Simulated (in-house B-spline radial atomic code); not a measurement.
## BHandHLYP excitations of the seaborgium ion Sg⁶⁺

Method: BHandHLYP. Computed with an all-electron radial atomic-structure program (B-spline basis): linear response of the closed shell [Rn] 5f14 with the functional's adiabatic kernel; scalar-relativistic (spin-free one-electron X2C), finite nucleus, no spin-orbit coupling, no double excitations, S, P, D and F terms only; shells from n = 4 respond. Only terms of natural parity with L up to 3 were computed.

Spin-orbit coupling is strong here, so these LS terms don't match observed levels.

Command:
```bash
python run_td.py task.json out
```
Settings (radii: box in bohr, nucleus in fm):
```
Z                        106
electrons                100
configuration            [Rn] 5f14
hamiltonian              x2c
method                   bhandhlyp
box_radius               14.35
rms_radius               5.96664
intervals                69
```

Time taken, with all properties: 7.7 s on 1 thread of Intel(R) Xeon(R) Platinum 8259CL CPU @ 2.50GHz (Skylake/Cascade Lake) (shared host).

The lowest states, in the order of their Tamm-Dancoff energies; the method's threshold (minus the highest occupied level) is 104.92 eV. Labels give the largest channel, * marks a mixed state, and oscillator strengths are full-response dipole values. Semilocal kernels can invert the small singlet-triplet splittings of Rydberg terms. Energies in eV:

```tsv
state	full response	Tamm-Dancoff	oscillator strength
5f → 6d 3P	33.87	33.96	-
5f → 6d 3F	?	?	-
5f → 6d 1F	35.91	35.92	-
5f → 6d 1P	36.67	36.87	0.219
5f → 7s 3F	?	?	-
5f → 7s 1F	40.58	40.59	-
6p → 6d 3P	42.40	42.49	-
6p → 6d 3F	43.14	43.24	-
6p → 6d 1F	45.18	45.22	-
6p → 7s 3P	48.77	48.78	-
6p → 7s 1P*	49.01	49.20	0.114
```

Where does 5f → 6d 3F lie?

At 35.04 eV in full response, 35.10 eV in Tamm-Dancoff.

Where does 5f → 7s 3F lie?

At 40.31 eV in full response, 40.33 eV in Tamm-Dancoff.

How large is the singlet-triplet splitting of 5f → 6d (F terms) in Tamm-Dancoff?

0.824 eV, from the unrounded values.

What polarisabilities and dispersion coefficient does the method give?

Dipole 2.923 bohr³, quadrupole 3.726 bohr⁵, C6 16.18 hartree·bohr⁶ for two such species.
